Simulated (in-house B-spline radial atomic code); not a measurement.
The outermost shell (largest non-relativistic mean radius) with and without relativity; Dirac values are averaged over j. Computed with a B-spline radial code for spherical atoms: non-relativistic Hartree-Fock and Dirac-Hartree-Fock, averages of the configuration (point nuclei without relativity, finite nuclei with it).

| ion | configuration | outermost shell | radius non-relativistic (bohr) | radius Dirac (bohr) | radius change (%) | level non-relativistic (eV) | level Dirac (eV) | spin-orbit splitting (eV) |
| --- | --- | --- | --- | --- | --- | --- | --- | --- |
| Fr3+ | [Xe] 4f14 5d10 6s2 6p4 | 6p | 2.1525 | 2.076 | -3.556 | -40.731 | -41.898 | 5.8209 |
| Ra3+ | [Xe] 4f14 5d10 6s2 6p5 | 6p | 2.0679 | 1.994 | -3.5711 | -43.129 | -44.402 | 6.7238 |
| Ac3+ | [Xe] 4f14 5d10 6s2 6p6 | 6p | 1.9921 | 1.9205 | -3.5924 | -45.547 | -46.936 | 7.7046 |
| Th3+ | [Rn] 5f1 | 6p | 1.9475 | 1.8671 | -4.1311 | -46.784 | -48.747 | 8.4648 |
| Pa3+ | [Rn] 5f2 | ? | ? | ? | ? | ? | ? | ? |
| U3+ | [Rn] 5f3 | ? | ? | ? | ? | ? | ? | ? |
| Np3+ | [Rn] 5f4 | 6p | 1.8392 | 1.7413 | -5.3266 | -49.872 | -53.16 | 10.803 |
| Pu3+ | [Rn] 5f5 | 6p | 1.809 | 1.7065 | -5.6665 | -50.763 | -54.447 | 11.626 |
| Am3+ | [Rn] 5f6 | ? | ? | ? | ? | ? | ? | ? |
| Cm3+ | [Rn] 5f7 | 6p | 1.7545 | 1.6438 | -6.3099 | -52.406 | -56.867 | 13.369 |
| Bk3+ | [Rn] 5f8 | 6p | 1.7298 | 1.6153 | -6.6209 | -53.171 | -58.023 | 14.295 |

Task: Fill in the row of Pa3+.

Result: outermost shell: 6p; radius non-relativistic (bohr): 1.9079; radius Dirac (bohr): 1.8206; radius change (%): -4.5747; level non-relativistic (eV): -47.898; level Dirac (eV): -50.343; spin-orbit splitting (eV): 9.2279.

Task: Fill in the row of U3+.

Result: outermost shell: 6p; radius non-relativistic (bohr): 1.872; radius Dirac (bohr): 1.779; radius change (%): -4.9665; level non-relativistic (eV): -48.921; level Dirac (eV): -51.801; spin-orbit splitting (eV): 10.004.

Task: Fill in the row of Am3+.

Result: outermost shell: 6p; radius non-relativistic (bohr): 1.7808; radius Dirac (bohr): 1.6741; radius change (%): -5.9928; level non-relativistic (eV): -51.606; level Dirac (eV): -55.679; spin-orbit splitting (eV): 12.48.

Task: Which member changes most?

Result: Berkelium (Bk3+): its 6p shell contracts by 6.6 %.

Timing: 22 timed runs behind this needed 0.1 to 2.4 s of wall time each (median 0.77 s), on one thread (processor not recorded).
